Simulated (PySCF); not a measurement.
Bonds: W1-C2, W1-C3, W1-C4, W1-C5, W1-C6, W1-Cl12, W1-C13, W1-C15, W1-C17, C2-C3, C2-C6, C3-C4, C4-C5, C5-C6, C13-O14, C15-O16, C17-O18. C2 carries H7; C3 carries H8; C4 carries H9; C5 carries H10; C6 carries H11.

Geometry: PBE0-D3(BJ)/def2-SVP; GIAO absolute shieldings from PySCF 2.14.0 with density-fitted response routines, gas phase, scalar relativity only through the core potential, averaged over equivalent atoms.

At PBE0/pcSseg-1 (def2-TZVP on W) (276 basis functions):
| atoms | σ (ppm) |
| --- | --- |
| C15 | -78.1 |
| C13/C17 | -54.9 |
| C2/C3/C4/C5/C6 | 85.2 |
| H7/H8/H9/H10/H11 | 25.92 |
| Cl12 | 1494.4 |
| O16 | -197.6 |
| O14/O18 | -144.5 |

Predict the values at KT2/pcSseg-1 (def2-TZVP on W) on the same geometry.

## Answers


```
           atoms  σ at KT2/pcSseg-1 (def2-TZVP on W)  change
             C15                               -54.5   +23.6
         C13/C17                               -32.7   +22.2
  C2/C3/C4/C5/C6                                91.1    +5.9
H7/H8/H9/H10/H11                               25.94   +0.02
            Cl12                              1443.2   -51.2
             O16                              -170.0   +27.6
         O14/O18                              -121.0   +23.5
```

The largest change is at Cl12 (chlorine bonded to W). Cost: 276 basis functions. The order of the carbon signals is the same at both levels.

W is described by an effective core potential, so it has no shielding of its own here; spin–orbit effects on the atoms bonded to it, which can be large, are absent, and the values of these neighbours are rough. The averaged C atoms aren't alike in the static structure (σ from 53 to 97 ppm); the average presumes fast exchange among these sites.

Wall times with 18 atoms in the input: KT2/pcSseg-1 W:def2-TZVP NMR shielding, 49 s; PBE0/pcSseg-1 W:def2-TZVP NMR shielding, 54 s. They ran on 2 threads of AMD EPYC 9R45. The times give a sense of scale, and aren't a controlled comparison. The hosts were shared with other jobs, which can slow a run.
